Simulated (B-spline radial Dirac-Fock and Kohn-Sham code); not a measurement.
# Relativistic shifts of the levels of Cm⁴⁶⁺

System: Cm⁴⁶⁺, configuration 1s2 2s2 2p6 3s2 3p6 3d10 4s2 4p6 4d10 4f4.

Both columns are ΔSCF binding energies of the configuration average from a B-spline atomic structure program: non-relativistic Hartree-Fock with a point nucleus, and Dirac-Fock with a finite nucleus and the Coulomb interaction alone, averaged over the two j levels with weights 2j+1.

```tsv
shell	Hartree-Fock (eV)	Dirac-Fock (eV)	shift (eV)	shift (%)
1s	112420.1	131171.7	+18751.52	+16.68
2s	21496.6	26731.2	+5234.62	+24.35
2p	20866.1	22694.5	+1828.48	+8.76
3s	7016.9	8410.2	+1393.35	+19.86
3p	6711.4	7263.5	+552.06	+8.23
3d	6151.0	6144.4	-6.57	-0.11
4s	3100.6	3550.6	+449.97	+14.51
4p	2955.1	3141.2	+186.12	+6.30
4d	2688.5	2702.3	+13.75	+0.51
4f	2362.1	2334.1	-28.02	-1.19
```

Relativity binds 1s, 2s, 2p, 3s, 3p, 4s, 4p, 4d more strongly, among those listed most of all 2s in relative terms, and 3d, 4f more weakly, because the contracted s and p shells screen the nucleus better.

Values without a named source are computed, but for edge energies of neutral atoms, which are taken from tables.
